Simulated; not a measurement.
C2H10Al2, singlet, at a GFN2-xTB geometry (such geometries of metal compounds can be far from the true shape). Base run: HF/aug-cc-pVDZ.

Input for the program:
Input:
```yaml
crystal:
  periodic: [false, false, false]
  atoms:
    - {symbol: Al, position_ang: [1.28736537, -0.01642584, 0.22825477]}
    - {symbol: Al, position_ang: [-1.29083694, 0.01525372, 0.20781473]}
    - {symbol: C, position_ang: [0.02296813, 1.65687461, -0.32912975]}
    - {symbol: H, position_ang: [0.89539828, 2.29703449, -0.10511443]}
    - {symbol: H, position_ang: [-0.83691170, 2.31832018, -0.11884823]}
    - {symbol: H, position_ang: [0.03035899, 1.54625732, -1.43281829]}
    - {symbol: H, position_ang: [1.69750573, -0.02562045, 1.72313156]}
    - {symbol: H, position_ang: [2.40877121, -0.02718069, -0.84858799]}
    - {symbol: C, position_ang: [-0.01765425, -1.65508046, -0.33835543]}
    - {symbol: H, position_ang: [-0.89351296, -2.29639794, -0.13170284]}
    - {symbol: H, position_ang: [0.83879701, -2.31768363, -0.11796905]}
    - {symbol: H, position_ang: [-0.00747711, -1.53853160, -1.44141118]}
    - {symbol: H, position_ang: [-1.72472561, 0.01643009, 1.69600003]}
    - {symbol: H, position_ang: [-2.39495672, 0.03184494, -0.88667205]}
basis:
  gaussian:
    orbitals: aug-cc-pVDZ
hamiltonian:
  xc: hf
```

The base run was repeated with changes; each row names its change, and settings that it needs were set with it.

```csv
change,ΔE vs base (mEh)
base,0.000
fitting.mean_field = cc-pVTZ-JKFIT,-0.001
lower_state_search = full,0.000
nuclear_model = gaussian,___
forces = on,-0.033
fitting.mean_field = def2-universal-JKFIT,-0.048
"point_charge = charge:1.0 position_ang:-3.6064, 2.0048, -3.796",-5.270
lower_state_search = off,0.000
"point_charge = charge:-1.0 position_ang:-0.7767, 4.5995, -3.0806",-9.861
"point_charge = charge:0.5 position_ang:2.4625, 4.9349, -0.2865",2.371
accuracy = high,-0.035
```

Problem. What belongs in the gaps?

Solution. 
- nuclear_model = gaussian, ΔE vs base (mEh): 0.257
